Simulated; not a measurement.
Relaxation of cis-Co(NH3)2(tfac)2 (C₁₀H₁₄CoF₆N₂O₄) with UKS r2SCAN-D4/def2-SVP.

```sh
$ dft run in.yaml --threads 2 --pin off --events-out ev --progress --plain --max-ram 22528MiB --backend cuda --devices 0, --max-vram 18GiB
```

```yaml
crystal:
  periodic: [false, false, false]
  atoms:
    - {symbol: C, position_ang: [-1.883230, 0.643550, 0.346230]}
    - {symbol: C, position_ang: [-3.214110, 0.178790, -0.191370]}
    - {symbol: C, position_ang: [-1.536400, 1.996360, 0.122790]}
    - {symbol: C, position_ang: [-0.314470, 2.499110, 0.526940]}
    - {symbol: C, position_ang: [0.006660, 3.946510, 0.112670]}
    - {symbol: C, position_ang: [0.590760, -2.613290, -0.216390]}
    - {symbol: C, position_ang: [0.211460, -4.044870, 0.083320]}
    - {symbol: C, position_ang: [0.209510, -2.103700, -1.475820]}
    - {symbol: C, position_ang: [0.387320, -0.769710, -1.799320]}
    - {symbol: C, position_ang: [-0.215680, -0.330060, -3.146530]}
    - {symbol: Co, position_ang: [0.932310, -0.002460, 0.949500]}
    - {symbol: F, position_ang: [-0.589570, 4.837900, 0.932680]}
    - {symbol: F, position_ang: [-0.400710, 4.254810, -1.125600]}
    - {symbol: F, position_ang: [1.319430, 4.202370, 0.168930]}
    - {symbol: F, position_ang: [-1.564680, -0.405390, -3.137740]}
    - {symbol: F, position_ang: [0.185550, -1.113610, -4.164350]}
    - {symbol: F, position_ang: [0.094820, 0.922530, -3.473320]}
    - {symbol: N, position_ang: [0.948140, -0.375920, 3.150530]}
    - {symbol: N, position_ang: [3.087810, 0.591760, 0.878050]}
    - {symbol: O, position_ang: [-1.153690, -0.183470, 0.941060]}
    - {symbol: O, position_ang: [0.575180, 1.934980, 1.223700]}
    - {symbol: O, position_ang: [1.209740, -1.961940, 0.660220]}
    - {symbol: O, position_ang: [0.946130, 0.131770, -1.122680]}
    - {symbol: H, position_ang: [1.544800, -1.150430, 3.413060]}
    - {symbol: H, position_ang: [-0.011920, -0.617360, 3.367540]}
    - {symbol: H, position_ang: [1.204030, 0.447950, 3.680470]}
    - {symbol: H, position_ang: [3.787810, 0.059780, 1.379480]}
    - {symbol: H, position_ang: [3.118480, 1.560300, 1.177140]}
    - {symbol: H, position_ang: [3.305020, 0.566800, -0.112110]}
    - {symbol: H, position_ang: [-3.424530, -0.827060, 0.161160]}
    - {symbol: H, position_ang: [-3.180360, 0.173460, -1.278840]}
    - {symbol: H, position_ang: [-4.004490, 0.856020, 0.121540]}
    - {symbol: H, position_ang: [-2.206500, 2.622790, -0.440890]}
    - {symbol: H, position_ang: [-0.872010, -4.129870, 0.130000]}
    - {symbol: H, position_ang: [0.635930, -4.348350, 1.036010]}
    - {symbol: H, position_ang: [0.570270, -4.701410, -0.705200]}
    - {symbol: H, position_ang: [-0.298770, -2.748650, -2.172870]}
basis:
  gaussian: {orbitals: def2-SVP, fitting: {mean_field: def2-universal-jkfit}}
magnetization: {spin_polarized: true, initial_magnetization: 3}
hamiltonian: {xc: r2scan, dispersion: d4}
scf: {lower_state_search: "off"}
output: {orbitals: {seedname: orbitals}}
relax: {f_tol: 0.03, max_steps: 70}
```

Run time 2.7 min (2 threads of AMD EPYC 7R13 on a shared host and a share (18 GiB) of an NVIDIA H100 80GB HBM3), peak host memory 0.97 GiB.

Positions (Å) and forces (eV/Å) at steps 1, 2, 3, 4, 5, 6, 7 of 25:

```xyz
37
step=1 energy=-75647.8292 eV
C    -1.883    0.644    0.346   -0.600    0.017   -0.090
C    -3.214    0.179   -0.191    0.370   -0.030    0.338
C    -1.536    1.996    0.123    0.274   -0.289   -0.019
C    -0.314    2.499    0.527    0.112    0.682   -0.112
C     0.007    3.947    0.113    0.125    0.610    0.188
C     0.591   -2.613   -0.216   -0.192   -0.635   -0.311
C     0.211   -4.045    0.083    0.362    0.444    0.069
C     0.210   -2.104   -1.476    0.023    0.069    0.409
C     0.387   -0.770   -1.799   -0.028    0.454   -0.473
C    -0.216   -0.330   -3.147   -0.025    0.276   -0.557
Co    0.932   -0.002    0.950    0.277   -0.005    0.216
F    -0.590    4.838    0.933   -0.137   -0.135    0.205
F    -0.401    4.255   -1.126   -0.143   -0.276   -0.177
F     1.319    4.202    0.169    0.141   -0.249    0.018
F    -1.565   -0.405   -3.138   -0.152   -0.085    0.304
F     0.186   -1.114   -4.164    0.167   -0.234    0.048
F     0.095    0.923   -3.473    0.164    0.082    0.240
N     0.948   -0.376    3.151    0.092    0.155   -0.933
N     3.088    0.592    0.878   -0.832   -0.275    0.156
O    -1.154   -0.183    0.941    0.502   -0.565    0.110
O     0.575    1.935    1.224    0.434    0.101   -0.012
O     1.210   -1.962    0.660    0.095    0.094    0.690
O     0.946    0.132   -1.123   -0.096    0.340    0.240
H     1.545   -1.150    3.413    0.127   -0.236    0.147
H    -0.012   -0.617    3.368   -0.264   -0.068    0.124
H     1.204    0.448    3.680    0.034    0.198    0.233
H     3.788    0.060    1.379    0.276   -0.104    0.097
H     3.118    1.560    1.177    0.039    0.292    0.053
H     3.305    0.567   -0.112    0.109   -0.013   -0.276
H    -3.425   -0.827    0.161   -0.079   -0.378    0.124
H    -3.180    0.173   -1.279    0.014    0.012   -0.464
H    -4.004    0.856    0.122   -0.394    0.293    0.069
H    -2.207    2.623   -0.441   -0.296    0.325   -0.321
H    -0.872   -4.130    0.130   -0.476   -0.066   -0.006
H     0.636   -4.348    1.036    0.156   -0.133    0.360
H     0.570   -4.701   -0.705    0.084   -0.346   -0.342
H    -0.299   -2.749   -2.173   -0.264   -0.323   -0.343
37
step=2 energy=-75648.0236 eV
C    -1.863    0.633    0.344   -0.145    0.076   -0.208
C    -3.205    0.168   -0.168    0.114    0.035    0.196
C    -1.492    1.984    0.086    0.088   -0.205    0.061
C    -0.276    2.519    0.500    0.047    0.231   -0.062
C     0.015    3.980    0.116   -0.024    0.092    0.147
C     0.570   -2.627   -0.190   -0.101   -0.181   -0.117
C     0.230   -4.077    0.079    0.167    0.193   -0.019
C     0.181   -2.083   -1.442    0.058    0.032    0.223
C     0.370   -0.742   -1.778   -0.043    0.105   -0.162
C    -0.210   -0.306   -3.136    0.085    0.067   -0.100
Co    0.943    0.001    0.959    0.116   -0.051    0.092
F    -0.592    4.840    0.962    0.042   -0.091   -0.001
F    -0.416    4.277   -1.119   -0.044   -0.013   -0.048
F     1.329    4.235    0.161   -0.022   -0.008   -0.013
F    -1.560   -0.381   -3.114   -0.049    0.001    0.035
F     0.203   -1.106   -4.138    0.006   -0.017    0.015
F     0.117    0.946   -3.448    0.028   -0.058    0.054
N     0.940   -0.379    3.104    0.050    0.125   -0.391
N     3.046    0.589    0.884   -0.261   -0.109    0.046
O    -1.125   -0.209    0.921    0.181   -0.131    0.112
O     0.639    1.963    1.176    0.049    0.161   -0.045
O     1.156   -1.981    0.724   -0.038   -0.099    0.171
O     0.910    0.172   -1.098    0.006    0.065    0.132
H     1.497   -1.187    3.377   -0.021   -0.043    0.034
H    -0.037   -0.585    3.306   -0.052   -0.031    0.079
H     1.217    0.425    3.665   -0.014    0.003    0.113
H     3.773    0.121    1.424    0.033    0.060   -0.070
H     3.060    1.590    1.097    0.002   -0.072   -0.051
H     3.265    0.486   -0.109    0.085    0.033    0.046
H    -3.419   -0.840    0.202   -0.011   -0.087    0.038
H    -3.179    0.146   -1.266    0.007   -0.004   -0.122
H    -4.001    0.859    0.135   -0.120    0.070   -0.006
H    -2.171    2.611   -0.487   -0.081    0.093   -0.071
H    -0.861   -4.190    0.124   -0.125   -0.038    0.000
H     0.663   -4.394    1.034    0.044   -0.024    0.080
H     0.598   -4.721   -0.729    0.004   -0.103   -0.092
H    -0.314   -2.734   -2.160   -0.062   -0.077   -0.096
37
step=3 energy=-75648.0732 eV
C    -1.839    0.638    0.332   -0.143    0.163    0.265
C    -3.214    0.181   -0.102    0.038   -0.018   -0.112
C    -1.462    1.986    0.048   -0.023   -0.106   -0.086
C    -0.252    2.547    0.459    0.085   -0.054    0.059
C    -0.001    4.025    0.113   -0.043   -0.084    0.062
C     0.539   -2.646   -0.167    0.183    0.016    0.020
C     0.263   -4.118    0.052   -0.054    0.037   -0.022
C     0.170   -2.078   -1.417   -0.019    0.004    0.017
C     0.380   -0.736   -1.760   -0.033   -0.068    0.018
C    -0.169   -0.299   -3.131    0.056   -0.020    0.079
Co    0.948    0.002    0.968   -0.041   -0.054   -0.056
F    -0.611    4.845    0.996    0.085   -0.083   -0.073
F    -0.465    4.337   -1.108   -0.012    0.066    0.036
F     1.309    4.300    0.139   -0.075    0.067   -0.018
F    -1.521   -0.354   -3.119    0.013    0.033   -0.049
F     0.247   -1.112   -4.122   -0.038    0.044    0.011
F     0.185    0.946   -3.436   -0.009   -0.070   -0.025
N     0.903   -0.364    3.074    0.089    0.052    0.147
N     3.022    0.548    0.863    0.236    0.093    0.036
O    -1.107   -0.196    0.935    0.025    0.057   -0.123
O     0.685    1.999    1.115   -0.119    0.156   -0.096
O     1.088   -2.009    0.782   -0.149   -0.169   -0.123
O     0.913    0.179   -1.074   -0.008   -0.075    0.009
H     1.401   -1.222    3.328   -0.106    0.126   -0.039
H    -0.090   -0.524    3.269    0.082    0.002    0.011
H     1.218    0.392    3.690   -0.071   -0.166   -0.064
H     3.770    0.169    1.456   -0.204    0.147   -0.207
H     2.992    1.570    0.985    0.032   -0.303   -0.056
H     3.283    0.376   -0.116   -0.013    0.059    0.236
H    -3.438   -0.806    0.333    0.045    0.119   -0.039
H    -3.220    0.094   -1.205   -0.028   -0.012    0.117
H    -3.995    0.909    0.178    0.089   -0.063   -0.035
H    -2.159    2.613   -0.517    0.048   -0.042    0.039
H    -0.830   -4.280    0.100    0.095   -0.008    0.005
H     0.713   -4.448    1.000   -0.020    0.027   -0.059
H     0.646   -4.733   -0.780   -0.033    0.069    0.060
H    -0.303   -2.729   -2.159    0.038    0.057    0.054
37
step=4 energy=-75648.0877 eV
C    -1.854    0.670    0.381    0.200   -0.059   -0.407
C    -3.213    0.197   -0.082   -0.071    0.046    0.092
C    -1.462    2.001    0.050   -0.130   -0.022    0.090
C    -0.244    2.565    0.435    0.060   -0.055    0.152
C    -0.019    4.050    0.111    0.005   -0.047   -0.025
C     0.548   -2.665   -0.172   -0.077    0.112    0.174
C     0.275   -4.138    0.038    0.016   -0.027   -0.042
C     0.171   -2.091   -1.415    0.027   -0.009   -0.066
C     0.379   -0.749   -1.757    0.023   -0.092    0.007
C    -0.154   -0.312   -3.133   -0.010   -0.006    0.061
Co    0.947    0.000    0.964   -0.062   -0.021   -0.038
F    -0.618    4.843    1.024    0.068   -0.085   -0.056
F    -0.515    4.383   -1.093   -0.010    0.036    0.056
F     1.287    4.345    0.113   -0.066    0.046   -0.015
F    -1.508   -0.347   -3.131    0.025    0.023   -0.035
F     0.256   -1.132   -4.119   -0.027    0.024    0.018
F     0.219    0.927   -3.441    0.002   -0.043   -0.021
N     0.892   -0.360    3.068    0.072   -0.002    0.226
N     3.021    0.532    0.863    0.251    0.110   -0.011
O    -1.106   -0.174    0.954   -0.077    0.115    0.066
O     0.705    2.019    1.075   -0.100    0.081   -0.091
O     1.063   -2.027    0.795   -0.034   -0.093   -0.165
O     0.917    0.164   -1.072   -0.030   -0.037    0.015
H     1.346   -1.248    3.302   -0.088    0.138   -0.050
H    -0.106   -0.481    3.264    0.086    0.011   -0.011
H     1.241    0.359    3.711   -0.068   -0.151   -0.103
H     3.767    0.203    1.487   -0.184    0.095   -0.160
H     2.978    1.559    0.927    0.019   -0.245   -0.015
H     3.311    0.317   -0.098   -0.034    0.044    0.189
H    -3.435   -0.786    0.361    0.006    0.081   -0.023
H    -3.199    0.095   -1.183    0.042    0.007    0.121
H    -4.005    0.921    0.173    0.041   -0.062   -0.035
H    -2.167    2.627   -0.504    0.040   -0.033    0.048
H    -0.816   -4.310    0.086    0.085    0.025    0.004
H     0.729   -4.471    0.983   -0.014    0.012   -0.050
H     0.660   -4.745   -0.799   -0.025    0.040    0.051
H    -0.294   -2.742   -2.163    0.039    0.043    0.048
37
step=5 energy=-75648.1056 eV
C    -1.846    0.676    0.358    0.045    0.044   -0.084
C    -3.213    0.209   -0.079   -0.002    0.019    0.023
C    -1.463    2.012    0.045   -0.072   -0.049    0.012
C    -0.246    2.575    0.429    0.082   -0.050    0.040
C    -0.034    4.065    0.118   -0.003    0.029   -0.010
C     0.537   -2.671   -0.169    0.020    0.044    0.086
C     0.283   -4.146    0.035    0.001   -0.012   -0.011
C     0.166   -2.101   -1.415   -0.007    0.005   -0.043
C     0.379   -0.762   -1.759    0.019   -0.047   -0.014
C    -0.148   -0.324   -3.136   -0.019    0.011    0.006
Co    0.947   -0.001    0.960   -0.029    0.019   -0.010
F    -0.620    4.837    1.057    0.045   -0.045   -0.024
F    -0.560    4.416   -1.069    0.006   -0.003    0.068
F     1.268    4.374    0.096   -0.061    0.001   -0.017
F    -1.502   -0.340   -3.140    0.030    0.014    0.002
F     0.252   -1.154   -4.118   -0.014   -0.006    0.010
F     0.243    0.907   -3.452    0.010   -0.022   -0.005
N     0.893   -0.362    3.069    0.028   -0.017    0.156
N     3.028    0.529    0.869    0.135    0.055   -0.052
O    -1.102   -0.162    0.943   -0.022    0.020    0.002
O     0.713    2.028    1.051   -0.060    0.029   -0.040
O     1.053   -2.032    0.795   -0.023   -0.014   -0.061
O     0.919    0.149   -1.074   -0.017    0.006    0.016
H     1.305   -1.275    3.286   -0.061    0.113   -0.050
H    -0.109   -0.443    3.269    0.075    0.011   -0.007
H     1.276    0.325    3.725   -0.054   -0.104   -0.083
H     3.762    0.230    1.516   -0.097    0.041   -0.076
H     2.981    1.555    0.892    0.001   -0.127    0.011
H     3.339    0.281   -0.075   -0.024    0.023    0.111
H    -3.439   -0.761    0.385   -0.004    0.019   -0.002
H    -3.208    0.083   -1.175    0.014   -0.008    0.033
H    -3.996    0.943    0.167    0.022   -0.016   -0.018
H    -2.174    2.640   -0.497    0.017   -0.009    0.016
H    -0.804   -4.328    0.092    0.020    0.005    0.007
H     0.748   -4.479    0.972   -0.001   -0.001   -0.013
H     0.666   -4.742   -0.808   -0.009    0.010    0.011
H    -0.294   -2.752   -2.163    0.009    0.008    0.012
37
step=6 energy=-75648.1153 eV
C    -1.843    0.687    0.347   -0.037    0.050    0.053
C    -3.214    0.222   -0.075    0.012    0.001   -0.004
C    -1.467    2.024    0.044   -0.006   -0.030   -0.028
C    -0.245    2.585    0.420    0.018    0.012   -0.022
C    -0.053    4.083    0.135   -0.011    0.090   -0.029
C     0.535   -2.674   -0.165    0.039   -0.017    0.000
C     0.294   -4.150    0.039    0.000   -0.004    0.010
C     0.166   -2.113   -1.415   -0.006    0.003   -0.016
C     0.385   -0.778   -1.765    0.001    0.009   -0.018
C    -0.135   -0.343   -3.145   -0.016    0.014   -0.031
Co    0.944    0.004    0.949    0.015    0.023    0.020
F    -0.608    4.824    1.117    0.062   -0.046   -0.049
F    -0.627    4.464   -1.022    0.039   -0.037    0.124
F     1.245    4.404    0.071   -0.081   -0.019   -0.008
F    -1.490   -0.327   -3.147    0.044    0.012    0.018
F     0.244   -1.193   -4.119   -0.018   -0.008    0.007
F     0.284    0.875   -3.476    0.006   -0.027    0.002
N     0.884   -0.362    3.063    0.014   -0.048    0.147
N     3.032    0.521    0.866    0.040    0.012   -0.046
O    -1.099   -0.149    0.934    0.018   -0.045   -0.024
O     0.725    2.036    1.018   -0.015   -0.001    0.007
O     1.047   -2.031    0.796   -0.003    0.027    0.019
O     0.925    0.135   -1.083   -0.022    0.032    0.003
H     1.243   -1.305    3.247   -0.063    0.147   -0.049
H    -0.119   -0.390    3.272    0.109    0.012   -0.014
H     1.315    0.280    3.734   -0.066   -0.101   -0.093
H     3.753    0.238    1.531   -0.020    0.000   -0.002
H     2.980    1.544    0.873   -0.002   -0.014    0.008
H     3.365    0.260   -0.066   -0.024    0.000    0.043
H    -3.449   -0.732    0.413   -0.008   -0.008    0.008
H    -3.206    0.066   -1.167   -0.001   -0.017   -0.014
H    -3.990    0.969    0.148   -0.001    0.009   -0.013
H    -2.184    2.657   -0.482    0.002    0.008   -0.003
H    -0.790   -4.341    0.112   -0.021   -0.004    0.009
H     0.774   -4.483    0.968    0.007   -0.006    0.010
H     0.669   -4.740   -0.810    0.001   -0.012   -0.015
H    -0.289   -2.768   -2.160   -0.008   -0.017   -0.012
37
step=7 energy=-75648.1223 eV
C    -1.843    0.698    0.337   -0.056    0.014    0.108
C    -3.215    0.232   -0.080   -0.003   -0.011   -0.022
C    -1.472    2.036    0.045    0.039    0.006   -0.038
C    -0.247    2.596    0.415   -0.038    0.052   -0.058
C    -0.071    4.101    0.163   -0.047    0.148   -0.044
C     0.539   -2.677   -0.161   -0.004   -0.037   -0.051
C     0.305   -4.153    0.049    0.007   -0.002    0.014
C     0.167   -2.124   -1.415    0.016   -0.011    0.008
C     0.388   -0.792   -1.774    0.020    0.039   -0.009
C    -0.125   -0.366   -3.159   -0.018    0.019   -0.054
Co    0.943    0.011    0.937    0.030    0.018    0.027
F    -0.582    4.810    1.195    0.110   -0.083   -0.144
F    -0.701    4.518   -0.955    0.105   -0.074    0.227
F     1.223    4.428    0.047   -0.139   -0.022    0.007
F    -1.479   -0.309   -3.154    0.069    0.013    0.010
F     0.224   -1.243   -4.121   -0.034    0.026    0.031
F     0.328    0.835   -3.512   -0.012   -0.069    0.008
N     0.878   -0.359    3.052    0.016   -0.103    0.211
N     3.036    0.517    0.864   -0.009   -0.023   -0.047
O    -1.098   -0.141    0.919    0.024   -0.052   -0.035
O     0.734    2.044    0.991   -0.004   -0.004    0.033
O     1.047   -2.026    0.795    0.020    0.039    0.052
O     0.925    0.126   -1.096   -0.028    0.026   -0.006
H     1.170   -1.334    3.197   -0.089    0.267   -0.046
H    -0.124   -0.320    3.275    0.197    0.000   -0.020
H     1.366    0.228    3.738   -0.132   -0.154   -0.164
H     3.741    0.249    1.551    0.007   -0.011    0.020
H     2.986    1.538    0.846   -0.001    0.032    0.006
H     3.386    0.231   -0.053   -0.014   -0.002    0.015
H    -3.462   -0.706    0.433   -0.002    0.005    0.001
H    -3.198    0.043   -1.167   -0.005   -0.017   -0.005
H    -3.987    0.992    0.114    0.002    0.002   -0.015
H    -2.195    2.675   -0.465   -0.002    0.009   -0.006
H    -0.776   -4.347    0.141   -0.023   -0.001    0.009
H     0.802   -4.484    0.970    0.007   -0.003    0.010
H     0.668   -4.743   -0.805    0.000   -0.017   -0.016
H    -0.282   -2.786   -2.158   -0.009   -0.020   -0.016
```

Single mean-field runs in def2-SVP are fitted with def2-universal-jkfit. Another isomer (quartet) lies 0.03 eV lower at PBE0-D4/def2-TZVP; other spin states weren't run for this one.
